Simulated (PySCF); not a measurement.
Isomers C4H7NO2:

A. SMILES [H]/N=C\CCC(=O)O
B. SMILES O=C(N)C1COC1
C. SMILES C=COCC(N)=O
D. `C/C=N/COC=O`

Spectrum 1. ¹H NMR (300 MHz, computed): δ 6.75 (m, 1H), 6.22 (br, 1H), 4.73 (br, 1H), 4.38 (m, 1H), 4.24 (m, 1H), 4.03 (s, 2H). ¹³C{¹H} NMR (computed): δ 168.1 (C), 158.1 (CH), 90.4 (CH2), 68.3 (CH2).

Spectrum 2. ¹H NMR (300 MHz, computed): δ 8.11 (s, 1H), 8.07 (q, 1H), 6.17 (s, 2H), 2.16 (d, 3H). ¹³C{¹H} NMR (computed): δ 164.1 (CH), 160.8 (CH), 84.0 (CH2), 27.3 (CH3).

Spectrum 3. ¹H NMR (300 MHz, computed): δ 11.03 (br s, 1H), 7.68 (t, J = 5.8 Hz, 1H), 6.18 (br s, 1H), 2.54 (t, J = 7.4 Hz, 2H), 2.37 (td, J = 7.4, 5.8 Hz, 2H). ¹³C{¹H} NMR (computed): δ 176.9 (C), 174.6 (CH), 41.3 (CH2), 31.9 (CH2).

Spectrum 4. ¹H NMR (300 MHz, computed): δ 6.15 (br, 1H), 5.20 (m, 2H), 4.65 (br, 1H), 4.60 (m, 2H), 3.10 (m, 1H). ¹³C{¹H} NMR (computed): δ 175.0 (C), 77.2 (CH2), 46.6 (CH).

[PySCF: GFN2-xTB geometry; couplings computed with B3LYP/pcJ-1 (spin–dipole term left out of most H,H and C,H couplings); NMR shieldings at PBE0/pcSseg-1/GIAO; one averaged value for each set of equivalent atoms; a single conformation; non-relativistic Hamiltonian; no solvent model]

Shifts are taken against calculated references (same method and geometry level): TMS for ¹H and ¹³C. Multiplet labels drop J under 1 Hz and among equivalent protons, and merge close values. Unscaled 3J(H,H) run several per cent high. Where no couplings were computed, multiplicities follow the n + 1 count of equivalent neighbours, and m marks all less simple cases (inequivalent or close neighbours, rings, F or P nearby). Acid and N–H amide carbonyl carbons lie up to 10 ppm further downfield in solution (hydrogen bonding). Shifts are as computed. Against solution values, carbons near 30 ppm lie about +3 ppm off and those near 130 ppm about +5 ppm. Of 1211 compounds with measured shifts, 218 miss one by over three times the rms of a fit or turn the order of signals round; such compounds aren't used in these exercises. Groups on amide-type nitrogens are kept apart (slow C–N rotation). Across acyclic CH2–CH2 and CH–CH2 bonds, 3J(H,H) assumes equally populated rotamers. OH and NH positions are gas-phase values without hydrogen bonding to other molecules.

**Question.** Match each spectrum to its structure.

**Answer.** 1–C, 2–D, 3–A, 4–B.

- Spectrum 1 (C): 4 ¹³C signals; δC 168.1 is an amide carbonyl carbon; δC 158.1 is an alkene carbon bearing oxygen.
- Spectrum 2 (D): 4 ¹³C signals; δC 164.1 is an ester carbonyl carbon; δC 84.0 is an sp3 CH2 bonded to N and O.
- Spectrum 3 (A): 4 ¹³C signals; δC 176.9 is a carboxylic acid carbon; δC 41.3 is an sp3 CH2.
- Spectrum 4 (B): 3 ¹³C signals; δC 175.0 is an amide carbonyl carbon; δC 77.2 is an sp3 CH2 bonded to O.

Wall times with 14 atoms in the input: PBE0/pcSseg-1 NMR shielding (4 runs), 16 to 46 s each; B3LYP/pcJ-1 indirect spin-spin coupling, 61 s. They ran on one thread of various Arm Neoverse and Intel Xeon processors. This isn't a like-for-like benchmark. The hosts were shared with other jobs.
